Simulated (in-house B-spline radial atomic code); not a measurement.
Ionisation energies along the 36-electron series, configuration [Ar] 3d10 4s2 4p6, as differences of self-consistent energies. Dirac energy differences include first-order Breit, QED and recoil terms. NIST's values go from ground level to ground level; the uncertainty of those that are theory runs from under 0.1 % in few-electron ions to several per cent in heavy many-electron ones. Computed with an all-electron radial atomic-structure program (B-spline basis): Dirac-Hartree-Fock, average of the configuration, finite nuclei.

```
  ion  configuration after  ionisation energy (eV)  IE/(q+1)² (eV)  Breit and QED recoil part (eV)  tabulated value (eV)    tabulated kind  computed minus tabulated (eV)
Np57+    [Ar] 3d10 4s2 4p5                  3825.8          1.1373                         -5.4691                  3718  tabulated theory                            108
Pu58+    [Ar] 3d10 4s2 4p5                  3950.6          1.1349                         -5.7358                  3836  tabulated theory                            115
Am59+    [Ar] 3d10 4s2 4p5                  4077.6          1.1327                         -6.0126                  3956  tabulated theory                            122
Cm60+    [Ar] 3d10 4s2 4p5                       ?               ?                               ?                     ?  tabulated theory                              ?
Bk61+    [Ar] 3d10 4s2 4p5                  4338.5          1.1286                         -6.5973                  4202  tabulated theory                            136
Cf62+    [Ar] 3d10 4s2 4p5                  4472.4          1.1268                          -6.906                  4329  tabulated theory                            143
Es63+    [Ar] 3d10 4s2 4p5                  4608.7          1.1252                         -7.2262                  4456  tabulated theory                            153
Fm64+    [Ar] 3d10 4s2 4p5                  4747.4          1.1236                         -7.5581                  4586  tabulated theory                            161
Md65+    [Ar] 3d10 4s2 4p5                  4888.5          1.1222                         -7.9022                  4720  tabulated theory                            168
No66+    [Ar] 3d10 4s2 4p5                  5032.0           1.121                          -8.259                  4850  tabulated theory                            182
Lr67+    [Ar] 3d10 4s2 4p5                  5178.0          1.1198                         -8.6289                  4990  tabulated theory                            188
Rf68+    [Ar] 3d10 4s2 4p5                  5326.5          1.1188                         -9.0124                  5130  tabulated theory                            197
Db69+    [Ar] 3d10 4s2 4p5                       ?               ?                               ?                     ?  tabulated theory                              ?
Sg70+    [Ar] 3d10 4s2 4p5                       ?               ?                               ?                     ?  tabulated theory                              ?
Bh71+    [Ar] 3d10 4s2 4p5                  5787.5          1.1164                         -10.249                  5550  tabulated theory                            237
Hs72+    [Ar] 3d10 4s2 4p5                  5946.4          1.1159                         -10.692                  5700  tabulated theory                            246
Mt73+    [Ar] 3d10 4s2 4p5                  6108.1          1.1154                         -11.152                  5840  tabulated theory                            268
```

Problem. Fill in the row of Cm60+.

Solution. ionisation energy (eV): 4206.9; IE/(q+1)² (eV): 1.1306; Breit and QED recoil part (eV): -6.2996; tabulated value (eV): 4078; computed minus tabulated (eV): 129.

Problem. Fill in the row of Db69+.

Solution. ionisation energy (eV): 5477.6; IE/(q+1)² (eV): 1.1179; Breit and QED recoil part (eV): -9.4099; tabulated value (eV): 5260; computed minus tabulated (eV): 218.

Problem. Fill in the row of Sg70+.

Solution. ionisation energy (eV): 5631.2; IE/(q+1)² (eV): 1.1171; Breit and QED recoil part (eV): -9.8221; tabulated value (eV): 5410; computed minus tabulated (eV): 221.

Where a p, d or f electron is removed, the computed value is a mean over both j, so part of the spin-orbit splitting enters the gap to the tabulated one, beside averaging over terms, missing correlation and the tabulated value's own uncertainty.

Run times: 34 timed runs behind this needed 0.37 to 1 s of wall time each (median 0.6 s), on one thread (processor not recorded).
